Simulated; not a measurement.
Reactions of C₂H₆BFSi, SMILES `C=C(F)B[SiH3]`.

Isolated molecules relaxed with PBE0-D4/def2-TZVP; ΔE leaves out vibrations. CCSD(T)/CBS adds triple-zeta CCSD(T) − MP2 to the extrapolated MP2 energy (def2 sets, frozen cores). This one scheme is used for every species. Functionals use def2-TZVPP. One conformer a species, not always the lowest.

```csv
reaction,CCSD(T)/CBS(def2) (kJ/mol)
`C=C(F)B[SiH3]` + `[SiH3]Cl` → `[SiH3]B[SiH2]Cl` + `C=CF`,?
`C=C(F)B[SiH3]` + `CNC` → `CN(C)B[SiH3]` + `C=CF`,-135
`C=C(F)B[SiH3]` + `CB1CC1` → `[SiH3]BB1CC1` + `C=C(C)F`,?
`C=C(F)B[SiH3]` + H₂O → `OB[SiH3]` + `C=CF`,-104
`C=C(F)B[SiH3]` + CH₃SH → `CSB[SiH3]` + `C=CF`,-87
`C=C(F)B[SiH3]` + `FCCCl` → `C=C(F)BCl` + `FCC[SiH3]`,-165
```

Q: Fill in the missing values. (An estimate is asked.)

A: The calculation gave: `C=C(F)B[SiH3]` + `[SiH3]Cl` → `[SiH3]B[SiH2]Cl` + `C=CF`: +42.5 kJ/mol; `C=C(F)B[SiH3]` + `CB1CC1` → `[SiH3]BB1CC1` + `C=C(C)F`: +13.4 kJ/mol.

Largest T1 diagnostic: 0.016, for `[SiH3]BB1CC1`.

Wall times of runs on species here: PBE0-D4/def2-TZVP vibrational analysis (13 runs), 0.8 s to 5.2 min each. They ran on 2 to 4 threads of various AMD EPYC, Arm Neoverse and Intel Xeon processors (where recorded). Some shared hosts; development build.
